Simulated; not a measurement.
Program: an electronic-structure code. Geometries: PBE0-D4/def2-TZVP. ΔE: electronic, gas phase. CCSD(T)/CBS is the MP2 limit (def2-TZVPP, def2-QZVPP) plus CCSD(T) − MP2 in def2-TZVPP, frozen cores. This one scheme is used for every species. DFT in def2-TZVPP. Scalar relativity is left out up to krypton. Each species was taken in one conformer, which may not be the lowest.

Reaction (ligand exchange at a Zn–C bond): `C[CH2][Zn][F]` + `OB(O)O` → `OB(O)[O][Zn][F]` + `CC`

```
          level  ΔE (kcal/mol)  difference from CCSD(T)/CBS
      r2SCAN-D4          -10.2                          1.6
        ωB97X-V          -11.3                          0.5
        ωB97M-V           -9.9                          1.9
            PBE           -7.3                          4.5
         r2SCAN          -10.2                          1.6
CCSD/def2-TZVPP          -12.5                         -0.7
  HF/def2-QZVPP          -17.4                         -5.6
 MP2/def2-QZVPP          -11.2                          0.6
   HF/CBS(def2)          -17.6                         -5.8
  MP2/CBS(def2)          -10.7                          1.1
    CCSD(T)/CBS          -11.8                            0
```

Largest T1 diagnostic among the species: 0.016.

From PBE to PBE0 (25 % exact exchange), in def2-TZVPP and without D4, ΔE moves by −1.4 kcal/mol. In def2-TZVPP, CCSD(T) changes the Hartree–Fock value by +4.3 kcal/mol (the triples alone add +0.5 kcal/mol) and MP2 by +5.4 kcal/mol.

Wall times of runs on species here (7 to 9 atoms): PBE0-D4/def2-TZVPP single point (4 runs), 0.65 to 4 s each on 2 to 4 threads; CCSD(T)/def2-QZVPP single point (2 runs), 11 s to 4.8 min each on 2 threads, plus one NVIDIA H100 GPU for one of the runs. They ran on various AMD EPYC and Arm Neoverse processors (where recorded). Some hosts and some GPUs were shared, so the times are rough. The program was a development build.
